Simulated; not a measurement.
Results at the PBE0-D4/def2-TZVP geometry: size of the dipole moment (B3LYP/def2-TZVPP) 1.91 D; LUMO energy (PBE/def2-TZVPP) -3.67 eV; HOMO energy (PBE/def2-TZVPP) -6.98 eV.

(1) Which molecule gave them?
A. `C#[C][Ti]([OH])([OH])[OH]`
B. `[OH][Ti]([F])([F])[SeH]`
C. `[CH3][Ti]([CH3])([Cl])[Cl]`
D. `C[S][Ti]([F])([F])[F]`

Results:

(1) C. The others give `C[S][Ti]([F])([F])[F]`: 2.16, -3.84, -6.59; `C#[C][Ti]([OH])([OH])[OH]`: 2.37, -2.83, -6.55; `[OH][Ti]([F])([F])[SeH]`: 2.06, -3.49, -6.33.

B3LYP here is the variant with VWN-RPA as its local correlation; programs differ in this.

Wall-clock times of runs on species here: PBE0-D4/def2-TZVP vibrational analysis (3 runs), 2 to 2.2 min each. They ran on 4 to 8 threads of various AMD EPYC, Arm Neoverse and Intel Xeon processors. Shared hosts; development build.
